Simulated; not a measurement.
The numbers below are computed, except where a source is named.
The nobelium ion No+, 101 electrons, occupied as 1s1 2s2 2p6 3s2 3p6 3d10 4s2 4p6 4d10 4f14 5s2 5p6 5d10 5f14 6s2 6p6 7s2 (not the ground configuration).

Code: a radial shooting solver on a logarithmic mesh with Libxc functionals. Model: Dirac Kohn-Sham, PBE, spin-unpolarised, spherical densities, finite nucleus; Fermi nuclear charge, rms radius 5.9 fm (estimated from 0.836 A^(1/3) + 0.57 fm).

Energy parts (Ry):
| part | energy |
|---|---|
| total | -62465.8589 |
| kinetic | 79643.3841 |
| electron-nucleus | -167108.7091 |
| Hartree | 26068.2526 |
| exchange-correlation | -1068.7865 |

Orbitals (lengths in bohr, moments of r in powers of bohr; <r^-3> diverges for s and p1/2; r(max) is where P^2 peaks; r(90%) holds 90 % of the orbital's charge):
| orbital | occ. | eigenvalue (Ry) | <r^2> | <r^-3> | r(90%) | r(max) | small-component weight |
|---|---|---|---|---|---|---|---|
| 1s1/2 | 1 | -11121.00 | 0.0001912 | - | 0.0217 | 0.006611 | 1.64e-01 |
| 2s1/2 | 2 | -2179.804 | 0.002741 | - | 0.0758 | 0.04081 | 3.98e-02 |
| 2p1/2 | 2 | -2125.767 | 0.001817 | - | 0.0646 | 0.02790 | 4.03e-02 |
| 2p3/2 | 4 | -1632.372 | 0.002956 | 53370 | 0.0801 | 0.03824 | 3.24e-02 |
| 3s1/2 | 2 | -570.2500 | 0.01779 | - | 0.184 | 0.1158 | 1.39e-02 |
| 3p1/2 | 2 | -541.6927 | 0.01566 | - | 0.175 | 0.1060 | 1.40e-02 |
| 3p3/2 | 4 | -424.7995 | 0.02158 | 13920 | 0.204 | 0.1262 | 1.16e-02 |
| 3d3/2 | 4 | -376.2293 | 0.01593 | 2523 | 0.181 | 0.09604 | 1.15e-02 |
| 3d5/2 | 6 | -353.9095 | 0.01749 | 1802 | 0.189 | 0.1013 | 1.10e-02 |
| 4s1/2 | 2 | -154.7505 | 0.08061 | - | 0.382 | 0.2563 | 5.28e-03 |
| 4p1/2 | 2 | -140.7483 | 0.07875 | - | 0.381 | 0.2505 | 5.20e-03 |
| 4p3/2 | 4 | -108.6042 | 0.1035 | 3909 | 0.435 | 0.2883 | 4.30e-03 |
| 4d3/2 | 4 | -85.52319 | 0.09995 | 681.3 | 0.435 | 0.2745 | 4.08e-03 |
| 4d5/2 | 6 | -79.81640 | 0.1074 | 471.2 | 0.451 | 0.2849 | 3.87e-03 |
| 4f5/2 | 6 | -49.24612 | 0.09562 | 124.0 | 0.440 | 0.2363 | 3.53e-03 |
| 4f7/2 | 8 | -47.63153 | 0.09903 | 114.1 | 0.447 | 0.2408 | 3.44e-03 |
| 5s1/2 | 2 | -36.54431 | 0.3246 | - | 0.759 | 0.5180 | 1.87e-03 |
| 5p1/2 | 2 | -30.53252 | 0.3418 | - | 0.783 | 0.5256 | 1.78e-03 |
| 5p3/2 | 4 | -21.99996 | 0.4502 | 1030 | 0.899 | 0.6000 | 1.42e-03 |
| 5d3/2 | 4 | -12.92629 | 0.5355 | 155.6 | 0.996 | 0.6305 | 1.19e-03 |
| 5d5/2 | 6 | -11.65345 | 0.5798 | 105.2 | 1.04 | 0.6537 | 1.11e-03 |
| 6s1/2 | 2 | -5.67064 | 1.565 | - | 1.68 | 1.080 | 4.56e-04 |
| 6p1/2 | 2 | -3.81746 | 1.919 | - | 1.88 | 1.160 | 3.71e-04 |
| 6p3/2 | 4 | -2.48691 | 2.831 | 146.3 | 2.30 | 1.379 | 2.49e-04 |
| 5f5/2 | 6 | -1.55508 | 1.153 | 15.85 | 1.54 | 0.7554 | 6.39e-04 |
| 5f7/2 | 8 | -1.35936 | 1.244 | 14.05 | 1.61 | 0.7718 | 6.04e-04 |
| 7s1/2 | 2 | -0.83583 | 11.52 | - | 4.64 | 2.797 | 5.74e-05 |

The highest occupied level is 7s1/2 at -11.372 eV. Summed over all electrons, <r^2> = 70.45 bohr^2, which gives a Langevin (diamagnetic) susceptibility term of -55.8 x 10^-6 cm^3/mol. The electron density at the nucleus is 9.03e+06 e/bohr^3. The density falls to 0.001 e/bohr^3 at r = 4.58 bohr.

The calculation behind this needed 0.21 s (wall time) on one thread (processor not recorded).
